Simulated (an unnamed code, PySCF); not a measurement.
Molecule: AlH, net charge 0, singlet state. 
Geometry from a B3LYP-D3(BJ)/def2-TZVP (unnamed code) optimisation:
SMILES: [AlH]
```xyz
2

Al     0.0000     0.0000    -0.1187
H      0.0000     0.0000     1.5432
```
Charge 0, spin multiplicity 1.

Total electronic energies in hartree. Conventions: valence correlation only, UHF/UKS for unpaired electrons, spin-orbit terms neglected. Non-relativistic. CBS marks a two-point X^-3 extrapolation of the correlation energy; Hartree-Fock from the larger set (for Q and 5 zeta extrapolated as (X+1)exp(-9√X)).

```tsv
level	program	energy (Eh)
revPBE/def2-TZVPD	unnamed code	(withheld)
MN15/def2-TZVPD	PySCF	(withheld)
LC-wPBE/def2-TZVPD	unnamed code	-242.88464
B2GP-PLYP/def2-TZVPD	unnamed code	-242.81809
RI-MP2/aug-cc-pV(Q+d)Z	unnamed code	(withheld)
CCSD/def2-TZVPPD	unnamed code	-242.54058
CCSD(T)/cc-pV(T+d)Z	unnamed code	-242.54626
CCSD(T)/def2-TZVPP	unnamed code	-242.54147
CCSD(T)/CBS(cc-pV(Q+d)Z,cc-pV(5+d)Z)	unnamed code	-242.5524
```

**Question.** Some entries are withheld; supply them.

**Answer.** 
- revPBE/def2-TZVPD, energy (Eh): -242.92775
- MN15/def2-TZVPD, energy (Eh): -242.88037
- RI-MP2/aug-cc-pV(Q+d)Z, energy (Eh): -242.53056
